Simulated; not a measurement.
Program: an electronic-structure code. Geometries: PBE0-D4/def2-TZVP. ΔE: electronic, gas phase. CBS: MP2 limit from def2 TZ/QZ plus the TZ coupled-cluster correction, frozen cores. This one scheme is used for every species. DFT in def2-TZVPP. B3LYP here is the variant with VWN-RPA as its local correlation; programs differ in this. def2 core potentials past Kr. For Sn outer-core shells are correlated without core-valence functions, which leaves a few kJ/mol of doubt a bond. Each species was taken in one conformer, which may not be the lowest.

Reaction (cleavage of the Sn–Si bond): `CC[SiH2][SnH3]` + NH₃ → `[NH2][SnH3]` + `CC[SiH3]`

```json
{"level": "PBE-D4", "ΔE (kcal/mol)": "12.1", "difference from CCSD(T)/CBS": "2.1"}
{"level": "r2SCAN-D4", "ΔE (kcal/mol)": "10.3", "difference from CCSD(T)/CBS": "0.3"}
{"level": "PBE0-D4", "ΔE (kcal/mol)": "12.1", "difference from CCSD(T)/CBS": "2.1"}
{"level": "B3LYP-D4", "ΔE (kcal/mol)": "9.8", "difference from CCSD(T)/CBS": "-0.2"}
{"level": "ωB97X-V", "ΔE (kcal/mol)": "8.8", "difference from CCSD(T)/CBS": "-1.2"}
{"level": "ωB97M-V", "ΔE (kcal/mol)": "9.3", "difference from CCSD(T)/CBS": "-0.7"}
{"level": "PBE", "ΔE (kcal/mol)": "11.0", "difference from CCSD(T)/CBS": "1.0"}
{"level": "PBE0", "ΔE (kcal/mol)": "11.1", "difference from CCSD(T)/CBS": "1.1"}
{"level": "SCS-MP2/def2-TZVPP", "ΔE (kcal/mol)": "7.4", "difference from CCSD(T)/CBS": "-2.6"}
{"level": "HF/CBS(def2)", "ΔE (kcal/mol)": "5.2", "difference from CCSD(T)/CBS": "-4.8"}
{"level": "CCSD(T)/CBS", "ΔE (kcal/mol)": "10.0", "difference from CCSD(T)/CBS": "0"}
```

Largest T1 diagnostic among the species: 0.013.

In def2-TZVPP, CCSD(T) changes the Hartree–Fock value by +3.6 kcal/mol (the triples alone add +0.3 kcal/mol) and MP2 changes it by +3.6 kcal/mol. The D4 term adds +1.7 kcal/mol with B3LYP and +1.0 kcal/mol with PBE0; it sums over pairs of atoms, weighted by their polarisabilities, and B3LYP, whose exchange is more repulsive, gets the larger term.

CCSD(T)/CBS has its own doubt, a few kJ/mol and more with outer-core shells, so smaller differences from it don't rank the levels.

Wall times of runs on species here (4 to 14 atoms): PBE0-D4/def2-TZVPP single point (4 runs), 0.46 to 2.4 s each on 2 threads, plus one NVIDIA H100 GPU for one of the runs; r2SCAN-D4/def2-TZVPP single point (4 runs), 1.4 to 5 s each on 2 threads, plus one NVIDIA H100 GPU for one of the runs; B97M-V/def2-TZVPP single point (3 runs), 1.2 to 8 s each on 2 threads; PBE0-D4/def2-TZVP vibrational analysis (3 runs), 7.5 s to 1.7 min each on 2 threads. The processor was AMD EPYC 7R13 (where recorded). Some hosts and some GPUs were shared, and the program was a development build.
